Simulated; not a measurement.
A set of 12 reactions (ligand exchange), with CCSD(T)/CBS values in kJ/mol:

```
                                                                       reaction      ΔE
        `[CH3][GeH2][GeH3]` + `OC(F)(F)F` → `FC(F)(F)[O][GeH3]` + `[CH3][GeH3]`    -0.5
                                       `S[SiH2]BCl` + HCl → `ClBCl` + `[SiH3]S`  -105.0
        `C[Si](O)([AlH2])S` + `C[SiH2]BN` → `C[SiH2]B[NH][AlH2]` + `C[SiH](O)S`   -71.7
                `BNC[CH2][AlH2]` + `C1N[SiH2]1` → `[AlH2][N]1C[SiH2]1` + `BNCC`  -110.6
                                    `BCC[SiH2]C` + `OCS` → `BSCO` + `CC[SiH2]C`  -116.3
                    `CC(C)(C)N[Si](F)(F)F` + H–F → `F[Si](F)(F)F` + `CC(C)(C)N`   -67.3
                      `C=N[SiH2][SiH2]O` + `O=CO` → `O=CO[SiH2][SiH2]O` + `C=N`   -58.2
`[GeH3][CH]1[SiH2][SiH2]1` + `N[SiH3]` → `[SiH3][NH][GeH3]` + `C1[SiH2][SiH2]1`     2.8
 `F[SiH](Br)N[SiH3]` + `[NH2][GaH][OH]` → `[NH2][GaH][O][SiH3]` + `N[SiH](F)Br`   -50.6
                    `OBB[SiH3]` + `N[SiH](Cl)Cl` → `[SiH3]N[SiH](Cl)Cl` + `BBO`   -62.0
          `CC(=N)O[SiH2]O` + `O[SiH](Cl)Cl` → `O[SiH2]O[SiH](Cl)Cl` + `CC(=N)O`   -15.5
                          `B[SiH2]O[SiH2]F` + `OCF` → `FCO[SiH2]F` + `B[SiH2]O`    29.5
```

Program: an electronic-structure code. Geometries: PBE0-D4/def2-TZVP. ΔE: electronic, gas phase. CCSD(T)/CBS is the MP2 limit (def2-TZVPP, def2-QZVPP) plus CCSD(T) − MP2 in def2-TZVPP, frozen cores. This one scheme is used for every species. Functionals use def2-TZVPP. B3LYP here is the variant with VWN-RPA as its local correlation; programs differ in this. For Br, Ga, Ge outer-core shells are correlated without core-valence functions, which leaves a few kJ/mol of doubt a bond. Scalar relativity is left out up to krypton. One conformer a species, not always the lowest. Close contacts that the SMILES don't draw, and that count in the energies: S···Al 2.50 Å in `C[Si](O)([AlH2])S`; Al···N 2.27 Å in `BNC[CH2][AlH2]`.

(1) Give the mean, mean absolute and largest difference (level minus CCSD(T)/CBS, kJ/mol) for: PBE-D4, r2SCAN-D4, PBE0-D4, B3LYP-D4, ωB97X-V, ωB97M-V, r2SCAN, B3LYP, HF/def2-TZVPP, SCS-MP2/def2-TZVPP, HF/def2-QZVPP, MP2/def2-QZVPP, SCS-MP2/def2-QZVPP, MP2/CBS(def2). (Estimate.)

The largest T1 diagnostic in the set is 0.016, for `O=CO` (customary mark 0.02).

CCSD(T)/CBS is a level of theory with its own doubt, and the functionals carry their triple-zeta basis error, so these figures describe this set and don't rank the functionals.

## Answers

(1) The program gave:
```csv
level,mean,mean absolute,largest
PBE-D4,7.5,9.7,33.4
r2SCAN-D4,0.9,4.8,15.0
PBE0-D4,5.6,6.5,22.7
B3LYP-D4,-1.1,3.3,-7.9
ωB97X-V,-0.4,3.0,-7.8
ωB97M-V,-0.2,2.8,-6.6
r2SCAN,0.4,5.4,15.2
B3LYP,-3.7,6.1,-14.0
HF/def2-TZVPP,-12.7,15.3,-31.1
SCS-MP2/def2-TZVPP,-5.1,5.5,-10.6
HF/def2-QZVPP,-13.5,16.4,-32.7
MP2/def2-QZVPP,-2.3,3.4,-8.7
SCS-MP2/def2-QZVPP,-4.8,5.4,-11.4
MP2/CBS(def2),-1.5,3.2,-8.3
```

Wall times of runs on species here (2 to 19 atoms): PBE-D4/def2-TZVPP single point (48 runs), 0.2 to 13 s each on 2 to 5 threads, plus one NVIDIA H100 GPU for 4 of the runs; B3LYP-D4/def2-TZVPP single point (48 runs), 0.25 to 13 s each on 2 to 5 threads, plus one NVIDIA H100 GPU for 4 of the runs; wB97X-V/def2-TZVPP single point (48 runs), 0.4 to 15 s each on 2 to 5 threads, plus one NVIDIA H100 GPU for 4 of the runs; CCSD(T)/def2-QZVPP single point (8 runs), 0.75 s to 8 min each on 2 to 4 threads, plus one NVIDIA H100 GPU for 3 of the runs; PBE0-D4/def2-TZVP relaxation (48 runs), 0.65 s to 1.9 min each on 2 to 5 threads, plus one NVIDIA H100 GPU for 4 of the runs; PBE0-D4/def2-TZVP vibrational analysis (37 runs), 1.2 s to 5.1 min each on 2 to 4 threads. They ran on various AMD EPYC, Arm Neoverse and Intel Xeon processors (where recorded). Some hosts and some GPUs were shared, so the times are rough. The program was a development build.
